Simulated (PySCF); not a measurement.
CH₁₃NSi₄, SMILES N[Si@H]([SiH2][SiH3])C[SiH3]. Atoms are numbered in the order given.

```xyz
19

N      1.1763    -1.9903     0.8909
Si     0.2457    -0.5310     0.6870
C      1.2370     0.6740    -0.3598
Si     3.0733     0.5634     0.0454
Si    -1.8599    -0.7760    -0.3074
Si    -2.7208     1.3632    -0.6737
H      1.3493    -2.6031     0.1004
H      1.0771    -2.5288     1.7449
H      0.0601     0.0258     2.0611
H      0.8724     1.6998    -0.1771
H      1.0907     0.4723    -1.4351
H      3.6700    -0.6755    -0.5300
H      3.8036     1.7327    -0.5350
H      3.2854     0.5754     1.5223
H     -1.7185    -1.4658    -1.6302
H     -2.8085    -1.5742     0.5302
H     -1.8258     2.0948    -1.6209
H     -4.1010     1.3421    -1.2420
H     -2.7470     2.1191     0.6153
```
Charge 0, spin multiplicity 1.

The structure is a stationary point at ωB97X-D3(BJ)/def2-SVP. The structure was generated by enumeration; whether it is a known compound was not checked. The values are those of a single conformer.

These are PySCF with PBE/def2-TZVP values and carry that method's errors.

ESP charges are fitted to the potential on shells at 1.4 to 2.0 van der Waals radii. Atomic charges (e):

| atom | meta-Löwdin | ESP fit | Mulliken | IAO |
|---|---|---|---|---|
| N1 | -0.71 | -1.00 | -0.57 | -0.83 |
| Si2 | 0.64 | 0.58 | ___ | 0.77 |
| C3 | -0.69 | -0.17 | ___ | -0.84 |
| Si4 | 0.43 | 0.11 | ___ | 0.57 |
| Si5 | 0.03 | -0.22 | ___ | 0.07 |
| Si6 | 0.17 | 0.17 | ___ | 0.25 |
| H7 | 0.24 | 0.38 | 0.23 | 0.27 |
| H8 | 0.24 | 0.39 | 0.23 | 0.27 |
| H9 | -0.09 | -0.11 | -0.02 | -0.12 |
| H10 | 0.15 | 0.07 | 0.14 | 0.17 |
| H11 | 0.14 | 0.09 | 0.14 | 0.17 |
| H12 | -0.08 | -0.03 | -0.04 | -0.11 |
| H13 | -0.09 | -0.07 | -0.04 | -0.12 |
| H14 | -0.08 | -0.04 | -0.03 | -0.11 |
| H15 | -0.06 | 0.01 | -0.02 | -0.08 |
| H16 | -0.05 | 0.01 | -0.02 | -0.08 |
| H17 | -0.06 | -0.07 | ___ | -0.09 |
| H18 | -0.06 | -0.04 | ___ | -0.08 |
| H19 | -0.06 | -0.06 | ___ | -0.09 |

### Question
Fill in the missing entries. (The exact figures need the calculation; the answer reports its results.)

### Answer

- Si2, Mulliken: 0.26
- C3, Mulliken: -0.37
- Si4, Mulliken: 0.15
- Si5, Mulliken: -0.02
- Si6, Mulliken: 0.01
- H17, Mulliken: -0.02
- H18, Mulliken: -0.01
- H19, Mulliken: -0.01

Computed Mayer and Wiberg (Löwdin basis) orders of the bonds:
```json
[
 {"bond": "N1–Si2", "Mayer": "1.16", "Wiberg": "1.48"},
 {"bond": "Si2–C3", "Mayer": "0.96", "Wiberg": "1.16"},
 {"bond": "C3–Si4", "Mayer": "0.99", "Wiberg": "1.21"},
 {"bond": "Si2–Si5", "Mayer": "0.94", "Wiberg": "1.06"},
 {"bond": "Si5–Si6", "Mayer": "0.97", "Wiberg": "1.19"},
 {"bond": "N1–H7", "Mayer": "0.92", "Wiberg": "0.95"},
 {"bond": "N1–H8", "Mayer": "0.92", "Wiberg": "0.95"},
 {"bond": "Si2–H9", "Mayer": "0.93", "Wiberg": "0.88"},
 {"bond": "C3–H10", "Mayer": "0.91", "Wiberg": "0.83"},
 {"bond": "C3–H11", "Mayer": "0.91", "Wiberg": "0.83"},
 {"bond": "Si4–H12", "Mayer": "0.95", "Wiberg": "0.95"},
 {"bond": "Si4–H13", "Mayer": "0.94", "Wiberg": "0.95"},
 {"bond": "Si4–H14", "Mayer": "0.95", "Wiberg": "0.95"},
 {"bond": "Si5–H15", "Mayer": "0.92", "Wiberg": "0.91"},
 {"bond": "Si5–H16", "Mayer": "0.93", "Wiberg": "0.92"},
 {"bond": "Si6–H17", "Mayer": "0.94", "Wiberg": "0.95"},
 {"bond": "Si6–H18", "Mayer": "0.94", "Wiberg": "0.96"},
 {"bond": "Si6–H19", "Mayer": "0.94", "Wiberg": "0.96"}
]
```
